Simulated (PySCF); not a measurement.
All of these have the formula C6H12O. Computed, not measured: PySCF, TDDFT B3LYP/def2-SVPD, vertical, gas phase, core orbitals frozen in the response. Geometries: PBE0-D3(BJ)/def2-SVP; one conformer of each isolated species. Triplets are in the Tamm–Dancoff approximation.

A. `OC1CCCCC1`
B. `COC1CCCC1`
C. `C=COCCCC`

Lowest singlet levels (six at most, fewer where fewer were computed) with oscillator strengths:

1. 188 nm (f 0.013); 176 nm (f 0.006); 174 nm (f 0.006); 165 nm (f 0.004); 155 nm (f 0.018); 154 nm (f 0.006); T1 6.48 eV
2. 202 nm (f 0.034); 192 nm (f 0.005); 188 nm (f 0.008); 177 nm (f 0.321); 173 nm (f 0.001); 171 nm (f 0.013); T1 4.44 eV
3. 185 nm (f 0.012); 174 nm (f 0.001); 167 nm (f 0.011); 161 nm (f 0.014); 156 nm (f 0.026); 152 nm (f 0.014); T1 6.50 eV

Question: Match each spectrum to its molecule.

Answer: 1 = B, 2 = C, 3 = A.
- A: S1 at 6.71 eV, HOMO→LUMO (74%), HOMO→LUMO+1 (22%); Löwdin shares by element: HOMO oxygen 50%, carbon 32% or more (atoms not listed hold the other 19%); LUMO hydrogen 31% or more, oxygen 15% (atoms not listed hold the other 54%); HOMO -7.39 and LUMO 0.40 eV; point group Cs.
- B: S1 at 6.59 eV, HOMO→LUMO (94%); Löwdin shares by element: HOMO oxygen 55%, carbon 26% or more (atoms not listed hold the other 19%); LUMO carbon 28% or more, hydrogen 9% or more (atoms not listed hold the other 64%); HOMO -7.01 and LUMO 0.45 eV.
- C: S1 at 6.15 eV, HOMO→LUMO (75%), HOMO→LUMO+2 (22%); Löwdin shares by element: HOMO carbon 60% or more, oxygen 25%, hydrogen 4% or more; LUMO carbon 47% or more (atoms not listed hold the other 53%); HOMO -6.47 and LUMO 0.44 eV; point group Cs.
A and B have S1 within 0.12 eV of each other; their strongest listed levels stand at 7.96 eV (f 0.026) and 7.97 eV (f 0.018).

Cost: 3 timed runs behind this (TDDFT B3LYP/def2-SVPD; inputs of 19 atoms) took 87 s to 2.4 min of wall time each, on one thread (processor not recorded).
